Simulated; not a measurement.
Tuning the range parameter of LC-ωPBE so that −HOMO meets the ionisation energy; basis def2-SVP. System: RuCp(CO)2Et (C₉H₁₀O₂Ru). Total charge 0; singlet. Geometry: PBE-D4/def2-SVP. The ionised state is a doublet.

Geometry of the singlet:

```tsv
atom	x (Å)	y (Å)	z (Å)
Ru1	0.005	-0.573	-0.468
C2	1.096	1.414	-0.039
C3	0.088	1.655	-1.024
C4	0.423	0.878	-2.198
C5	1.622	0.158	-1.920
C6	2.040	0.482	-0.574
H7	1.125	1.849	0.967
H8	-0.767	2.333	-0.921
H9	-0.142	0.857	-3.137
H10	2.143	-0.519	-2.608
H11	2.938	0.109	-0.068
C12	0.467	-2.361	-0.394
O13	0.786	-3.484	-0.382
C14	-1.759	-1.018	-0.793
O15	-2.872	-1.282	-1.026
C16	-0.423	-0.658	1.643
C17	-1.434	0.378	2.120
H18	0.563	-0.512	2.132
H19	-0.765	-1.674	1.919
H20	-1.551	0.343	3.227
H21	-1.140	1.416	1.859
H22	-2.441	0.209	1.684
```

In the def2 sets Ru takes a core potential; there is no spin–orbit coupling.

```csv
ω (1/bohr),HOMO (eV),LUMO (eV),vertical IE (eV),HOMO + IE (eV)
0.1,-6.91,-0.30,7.96,1.04
0.15,-7.48,0.21,8.03,0.55
0.2,-7.92,0.61,8.11,0.18
```

Q: Estimate the row for 0.3 bohr⁻¹.

A: 
| ω (1/bohr) | HOMO (eV) | LUMO (eV) | vertical IE (eV) | HOMO + IE (eV) |
| --- | --- | --- | --- | --- |
| 0.3 | -8.56 | 1.15 | 8.25 | -0.31 |

Q: Where does the tuning condition hold?

A: Near ω = 0.24 bohr⁻¹, by linear interpolation.

Timing: 8 timed runs behind this (inputs of 22 atoms) took 9 to 15 s of wall time each (median 11 s), on one NVIDIA H100 GPU, with 2 threads of AMD EPYC 7R13. Launch command: `dft run in.yaml --threads 2 --pin off --events-out ev --progress --plain --max-ram 32768MiB --backend cuda --devices 0, --max-vram 18GiB`. The hosts and some GPUs were shared, so the times are rough. The program was a development build.
